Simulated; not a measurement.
Reactions of CH2FGaO (`O=[CH][GaH][F]`).

Isolated molecules relaxed with PBE0-D4/def2-TZVP; ΔE leaves out vibrations. CCSD(T)/CBS adds triple-zeta CCSD(T) − MP2 to the extrapolated MP2 energy (def2 sets, frozen cores). This one scheme is used for every species. Functionals use def2-TZVPP. B3LYP here is the variant with VWN-RPA as its local correlation; programs differ in this. For Br, Ga outer-core shells are correlated without core-valence functions, which leaves a few kJ/mol of doubt a bond. Scalar relativity is left out up to krypton. One conformer a species, not always the lowest.

```tsv
reaction	B3LYP-D4 (kcal/mol)	ωB97X-V (kcal/mol)	PBE-D4 (kcal/mol)	CCSD/CBS(def2) (kcal/mol)	CCSD(T)/CBS(def2) (kcal/mol)
`O=[CH][GaH][F]` + HBr → `[F][GaH][Br]` + `C=O`	-35.6	-36.6	-33.8	-37.6	-37.0
`O=[CH][GaH][F]` + `[ZnH2]` → `[F][GaH][ZnH]` + `C=O`	-17.2	-16.6	-16.6	-19.0	-18.4
`O=[CH][GaH][F]` + `CC(C)N` → `CC(C)[NH][GaH][F]` + `C=O`	-16.5	-16.9	-14.9	-18.8	-19.0
`O=[CH][GaH][F]` + tert-butanol → `CC(C)(C)OC=O` + `[F][GaH2]`	-16.4	-17.8	-16.4	-14.6	-15.2
`O=[CH][GaH][F]` + `OCF` → `O=COCF` + `[F][GaH2]`	-12.6	-14.4	-12.6	-11.6	-11.8
`O=[CH][GaH][F]` + `BN` → `B[NH][GaH][F]` + `C=O`	-13.2	-14.6	-11.2	-16.5	-16.2
```

Largest T1 diagnostic: 0.016, for `[ZnH2]`.

Wall times of runs on species here: PBE0-D4/def2-TZVP vibrational analysis (11 runs), 3.5 s to 2.2 min each. They ran on 2 to 4 threads of various AMD EPYC and Arm Neoverse processors (where recorded). Some shared hosts; development build.
